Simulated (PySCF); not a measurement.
Species: C2H6GeS2.
Atom-mapped SMILES: `[CH2:1]1[CH2:2][S:3][GeH2:4][S:5]1` (hydrogens: H6, H7 on C1; H8, H9 on C2; H10, H11 on Ge4)

Computed, not measured: PBE0-D3(BJ)/def2-SVP geometry optimisation, gas phase (PySCF).

**Question.** What internal coordinates does the optimisation give?

**Answer.** 
| bond | length (bohr) | order |
| --- | --- | --- |
| C1–C2 | 2.864 | single |
| S3–Ge4, Ge4–S5 | 4.210 | single |
| C1–S5, C2–S3 | 3.457 | single |
| C1–H6 and 3 like bonds | 2.081 | single |
| Ge4–H10, Ge4–H11 | 2.908 | single |

Bonds in one row agree within 0.02 bohr and their mean is given. Orders are formal, as drawn. A selection of angles:
| angle | degrees |
| --- | --- |
| C2–C1–S5 | 112.4 |
| C2–C1–H6 | 110.8 |
| C2–C1–H7 | 110.0 |
| S5–C1–H6 | 110.0 |
| S5–C1–H7 | 105.2 |
| H6–C1–H7 | 108.2 |
| C1–C2–S3 | 112.6 |
| C2–S3–Ge4 | 95.6 |
| S3–Ge4–S5 | 98.5 |
| S3–Ge4–H10 | 109.2 |
| S3–Ge4–H11 | 114.6 |
| H10–Ge4–H11 | 110.3 |

Torsions: S5–C1–C2–S3 -60° (synclinal); C1–C2–S3–Ge4 40° (synclinal); C2–S3–Ge4–S5 -10° (synperiplanar); S3–Ge4–S5–C1 -14° (synperiplanar); C2–C1–S5–Ge4 43° (synclinal). The mirror-image conformer, all signs reversed, is as good.

The 5-membered ring C1–C2–S3–Ge4–S5 has internal angles of 95.1° to 112.6°; it is puckered, 0.22 Å rms from its mean plane, widest ring torsion 60°. Ge4 (germanium bonded to 2 S and 2 H) is distorted tetrahedral (angles from 98.5° to 114.7°). S3 (sulfur bonded to C and Ge) is bent (angle 95.6°).

Point group: near C2, missed by 0.09 Å at most; the miss may be what the optimiser left on a soft mode. Not checked by PBE0-D3(BJ)/def2-SVP frequencies. One conformer, not necessarily the lowest.

The PBE0-D3(BJ)/def2-SVP geometry optimisation behind this (11 atoms in its input) needed 61 s of wall time on one thread (processor not recorded).
